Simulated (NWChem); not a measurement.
```
          SMILES   formula  geometry optimised at
-  -------------  --------  ---------------------
A  C[Si](Cl)(C)C  C3H9ClSi          PBE0/def2-SVP
B           IC=C     C2H3I          PBE0/def2-SVP
C           FCBr    CH2BrF          PBE0/def2-SVP
D      ClC(Cl)Br   CHBrCl2          PBE0/def2-SVP
```

Q: Rank by dipole moment, lowest first, as NWChem gives it at r2SCAN/def2-TZVPD; def2 core potentials past Kr.

A: D (1.01 D), B (1.31 D), C (1.73 D), A (2.28 D)
